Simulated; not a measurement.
Results of a calculation; reference values are marked as such.
Effect of the nuclear size on the dubnium ion Db+, [Rn] 5f14 6d2 7s2. Code: a radial shooting solver on a logarithmic mesh with Libxc functionals. Model: Dirac Kohn-Sham, BLYP, spin-unpolarised, spherical densities, finite nucleus; open shells fill j = l - 1/2 first; Fermi nuclear charge, rms radius 5.96 fm. The rms radius is varied about that value; shifts are against it.

rms radius (fm)  total energy shift (eV)  density at nucleus (e/bohr^3)  1s1/2 shift (meV)  2s1/2 shift (meV)  6s1/2 shift (meV)  6p1/2 shift (meV)  7s1/2 shift (meV)  6d3/2 shift (meV)  7p1/2 (empty) shift (meV)
5.2447                              -298                      2.076e+07            -110000             -21500              -83.4              -3.91              -7.73               4.91                       1.22
5.6321                              -138                      1.964e+07             -50800              -9940              -38.5              -1.81              -3.57               2.27                      0.564
5.9599                                 0                      1.879e+07              0.000              0.000              0.000              0.000              0.000              0.000                      0.000
6.3175                               152                      1.795e+07              56100              11000               42.5               2.02               3.94              -2.50                     -0.622
7.426                                636                       1.58e+07             235000              45800                177               8.55               16.4              -10.5                      -2.58

Slopes of the eigenvalues against <r^2> in GHz/fm^2, as finite differences over the two radii next to the reference (eigenvalue slopes, not the field-shift constants of lines): 1s1/2 3160000, 2s1/2 617000, 6s1/2 2390, 6p1/2 113, 7s1/2 222, 6d3/2 -141, 7p1/2 (empty) -35.0.

Cost: 5 timed runs behind this took 0.18 to 0.19 s of wall time each (median 0.18 s), on one thread (processor not recorded).
